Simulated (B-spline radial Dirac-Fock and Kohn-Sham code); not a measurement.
# Es: input and output of one calculation

ΔSCF core binding energies without Breit or QED terms, calculated with a radial atomic solver. Keys: rel is the Hamiltonian (dirac, or spin-free x2c and nr, where L3 and M5 stand for the whole 2p and 3d shells), method is hf or an exchange,correlation pair (spin-unpolarised, also for the hole states), nuc the nuclear model, radius_factor scales its radius, rmax is the box in bohr, h the logarithmic mesh step, order the B-spline order, points the quadrature points per cell, c_factor scales the speed of light, and damp, ndamp, maxit and tol steer the iteration. The run stops when the commutator error falls below 10·tol·max(1, Z/10), or the numerical noise floor, and the energy has settled to about 1e-8 Ha; the virial ratio is −V/T.

Input (task.json):

```json
{"items": [{"Z": 99, "q": 0, "cfg": [[1, 0, 2], [2, 0, 2], [2, 1, 6], [3, 0, 2], [3, 1, 6], [3, 2, 10], [4, 0, 2], [4, 1, 6], [4, 2, 10], [4, 3, 14], [5, 0, 2], [5, 1, 6], [5, 2, 10], [5, 3, 11], [6, 0, 2], [6, 1, 6], [7, 0, 2]], "A": 252, "rrms": 5.8505, "do": "settings", "holes": ["K", "L3", "M5"],
  "settings": [{"rel": "dirac", "method": "hf", "nuc": "fermi", "radius_factor": 0.8, "rmax": 45.0, "h": 0.3, "order": 8, "points": 10, "c_factor": 1.0, "maxit": 60, "damp": 0.5, "ndamp": 3, "tol": 1e-08}]}]}
```

Command: `python xray2_run.py task.json out`

Ground-state iterations:

```
iter   energy (Ha)        error
   1   -33959.73152493  4.92e+00
   2   -33961.98396564  2.82e-01
   3   -33962.51381559  9.62e-02
   4   -33962.53789160  4.26e-02
   5   -33962.53972261  9.53e-03
   6   -33962.54000081  3.37e-03
   7   -33962.54017771  1.35e-03
   8   -33962.54021459  1.27e-04
   9   -33962.54021575  2.89e-05
  10   -33962.54021583  9.80e-06
  11   -33962.54021583  3.95e-07
```

The ground state converged in 11 iterations, with total energy -33962.54022 Ha, virial ratio 1.78178 and highest orbital energy -5.48 eV. ΔSCF binding energies: K (1s) 139454.2 eV, L3 (2p3/2) 20461.3 eV, M5 (3d5/2) 4382.5 eV.
